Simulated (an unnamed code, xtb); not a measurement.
# C2H7AlO2: which of two structures lies lower

Structure a is a singlet given by its coordinates and structure b is `[CH3][Al]([OH])[CH2]O`, a singlet. Both are isolated molecules in the gas phase, relaxed with r2SCAN-D4/def2-SVP; the shapes shown needn't be the lowest conformers.

a (Å):

```json
{"atom": "C", "x (Å)": "0.9467", "y (Å)": "2.2927", "z (Å)": "-0.7919"}
{"atom": "C", "x (Å)": "-0.0652", "y (Å)": "-0.2235", "z (Å)": "-2.8151"}
{"atom": "Al", "x (Å)": "0.9189", "y (Å)": "0.3971", "z (Å)": "-1.2395"}
{"atom": "O", "x (Å)": "1.8476", "y (Å)": "-0.6494", "z (Å)": "-0.2499"}
{"atom": "O", "x (Å)": "-0.9356", "y (Å)": "-0.2281", "z (Å)": "-1.5560"}
{"atom": "H", "x (Å)": "1.9304", "y (Å)": "2.7442", "z (Å)": "-1.0081"}
{"atom": "H", "x (Å)": "0.1968", "y (Å)": "2.8864", "z (Å)": "-1.3422"}
{"atom": "H", "x (Å)": "0.7655", "y (Å)": "2.4478", "z (Å)": "0.2857"}
{"atom": "H", "x (Å)": "1.9866", "y (Å)": "-1.5872", "z (Å)": "-0.3981"}
{"atom": "H", "x (Å)": "-0.4834", "y (Å)": "0.4941", "z (Å)": "-3.5371"}
{"atom": "H", "x (Å)": "-0.1018", "y (Å)": "-1.2387", "z (Å)": "-3.2348"}
{"atom": "H", "x (Å)": "-1.7150", "y (Å)": "0.3364", "z (Å)": "-1.6550"}
```

Close contacts (Å): C1–Al3 1.95, C2–Al3 1.96, C2–O5 1.53, Al3–O4 1.71, Al3–O5 1.98, C1–H6 1.10, C1–H7 1.10, C1–H8 1.10, C2–H10 1.10, C2–H11 1.10, O4–H9 0.96, O5–H12 0.97.

b (Å):

```xyz
12

C    -0.0086    0.0516   -2.0431
C     2.5821    0.0700    0.2273
Al    0.9041   -0.6895   -0.4995
O     0.1962   -2.0595    0.2464
O     2.9206    1.1772   -0.6098
H    -0.8802   -0.5477   -2.3499
H     0.6751    0.1367   -2.9051
H    -0.3583    1.0778   -1.8340
H     0.5203   -2.5355    1.0148
H     2.4508    0.3748    1.2911
H     3.3883   -0.6990    0.2505
H     3.7379    1.5707   -0.2778
```

**Question.** Which of the two would you expect CCSD(T)/def2-SVP + ΔMP2/def2-TZVPP electronic energies to favour?

**Answer.** Structure a; the calculation gives E(b) − E(a) = +13.8 kJ/mol.

The same difference at several levels:

```csv
level,geometry,E(b) − E(a) (kJ/mol),departure from the last row (kJ/mol),"job, with rough time for the two"
r2SCAN-D4/def2-SVP,r2SCAN-D4/def2-SVP,+20.2,+6.5,"optimisation, 33 s"
HF/def2-SVP,r2SCAN-D4/def2-SVP,+8.7,−5.1,part of the CCSD(T) run
MP2/def2-SVP,r2SCAN-D4/def2-SVP,+19.0,+5.2,part of the CCSD(T) run
CCSD(T)/def2-SVP,r2SCAN-D4/def2-SVP,+18.4,+4.6,single point
CCSD(T)/def2-SVP + ΔMP2/def2-TZVPP,r2SCAN-D4/def2-SVP,+13.8,,"single point, 19 s"
```

None of the levels shown reverses the order. The largest departure from CCSD(T)/def2-SVP + ΔMP2/def2-TZVPP is that of r2SCAN-D4/def2-SVP, 6.5 kJ/mol. Levels run at GFN2-xTB geometries aren't shown. The last row adds to CCSD(T) the change of the MP2 difference between the two basis sets, here −4.6 kJ/mol.

With harmonic frequencies from r2SCAN-D4/def2-SVP (ideal gas, rigid rotor, one conformer each, 298.15 K, 1 atm): on the last row, ΔE + ΔZPE = +13.3 kJ/mol. A mode under 50 cm⁻¹ makes harmonic enthalpies and free energies unreliable, so none is given.

The correlated steps freeze 9 core orbitals. Codes used: unnamed code; the last row on 2 threads of Intel(R) Xeon(R) 6975P-C (Granite Rapids) on a shared host.

Run times: 12 timed runs behind this (inputs of 12 atoms) took 0.13 to 72 s of wall time each (median 4.7 s), on 2 threads of Intel Xeon 6975P-C (Granite Rapids). The machines were shared, so the times are rough. The unnamed code was a development build.
